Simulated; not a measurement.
The numbers below are computed, except where a source is named.
All-electron atom: Cm XVI in [Hg] 5f1 (the NIST ground configuration).

Code: a radial shooting solver on a logarithmic mesh with Libxc functionals. Model: scalar-relativistic Kohn-Sham, LB94 model potential, spin-polarised, spherical densities, finite nucleus; open shells are filled with parallel spins first (spin-orbit coupling, left out, can overturn this in heavy ions); Fermi nuclear charge, rms radius 5.8153 fm.

Energy parts (Ry):
part                    energy
kinetic             74720.6078
electron-nucleus  -157357.3567
Hartree             21358.0583
(The LB94 potential has no energy functional, so no total or exchange-correlation energy is given.)

Orbitals (lengths in bohr, moments of r in powers of bohr; <r^-3> diverges for s and p1/2; r(max) is where P^2 peaks):
| orbital | occ. | eigenvalue (Ry) | r(max) | <r> | <r^-3> |
|---|---|---|---|---|---|
| 1s up | 1 | -9509.137 | 0.007503 | 0.01279 | - |
| 1s down | 1 | -9509.137 | 0.007503 | 0.01279 | - |
| 2s up | 1 | -1826.670 | 0.04514 | 0.05363 | - |
| 2s down | 1 | -1826.671 | 0.04514 | 0.05363 | - |
| 2p up | 3 | -1499.028 | 0.03905 | 0.05056 | 57380 |
| 2p down | 3 | -1499.029 | 0.03905 | 0.05056 | 57380 |
| 3s up | 1 | -484.1137 | 0.1282 | 0.1385 | - |
| 3s down | 1 | -484.1098 | 0.1282 | 0.1385 | - |
| 3p up | 3 | -394.0818 | 0.1320 | 0.1436 | 14150 |
| 3p down | 3 | -394.0767 | 0.1320 | 0.1436 | 14150 |
| 3d up | 5 | -320.7475 | 0.1081 | 0.1309 | 1510 |
| 3d down | 5 | -320.7443 | 0.1081 | 0.1309 | 1510 |
| 4s up | 1 | -142.1262 | 0.2848 | 0.2987 | - |
| 4s down | 1 | -142.1148 | 0.2848 | 0.2988 | - |
| 4p up | 3 | -112.8261 | 0.3065 | 0.3234 | 3790 |
| 4p down | 3 | -112.8186 | 0.3065 | 0.3234 | 3789 |
| 4d up | 5 | -84.96433 | 0.3092 | 0.3342 | 373.4 |
| 4d down | 5 | -84.95804 | 0.3092 | 0.3342 | 373.3 |
| 4f up | 7 | -56.11544 | 0.2655 | 0.3253 | 85.76 |
| 4f down | 7 | -56.10695 | 0.2655 | 0.3254 | 85.74 |
| 5s up | 1 | -48.04588 | 0.5806 | 0.6054 | - |
| 5s down | 1 | -48.04704 | 0.5805 | 0.6052 | - |
| 5p up | 3 | -38.51194 | 0.6462 | 0.6788 | 993.3 |
| 5p down | 3 | -38.50537 | 0.6460 | 0.6785 | 994.9 |
| 5d up | 5 | -28.87876 | 0.7182 | 0.7684 | 85.25 |
| 5d down | 5 | -28.86334 | 0.7179 | 0.7678 | 85.46 |
| 5f up | 1 | -19.52175 | 0.8327 | 0.9218 | 14.35 |
| 5f down | 0 | -19.49574 | 0.8318 | 0.9207 | 14.41 |
| 6s up | 1 | -22.12718 | 1.133 | 1.154 | - |
| 6s down | 1 | -22.08958 | 1.132 | 1.154 | - |
| 6p up | 0 | -18.80811 | 1.276 | 1.293 | 308.8 |
| 6p down | 0 | -18.77024 | 1.276 | 1.293 | 308.6 |
| 7s up | 0 | -12.98899 | 1.961 | 1.901 | - |
| 7s down | 0 | -12.96789 | 1.962 | 1.903 | - |

The highest occupied level is 5f up at -265.61 eV. The density falls to 0.001 e/bohr^3 at r = 2.19 bohr. The electron density at the nucleus is 9.669e+06 e/bohr^3 (large components only). The spin density at the nucleus is -8.87 e/bohr^3 (1s 0.00, 2s 0.26, 3s -4.62, 4s 8.06, 5s -10.29, 6s -2.27). Spin moment in Bohr magnetons: 1. For comparison, the ionisation energy in NIST's Atomic Spectra Database is 272 eV (theoretical). In exact Kohn-Sham theory the highest level is minus the ionisation energy, but local and semilocal functionals leave it too shallow, through self-interaction and a potential that decays too fast; potentials with the right tail come closer.

The run behind this took 0.29 s of wall time on one thread (processor not recorded).
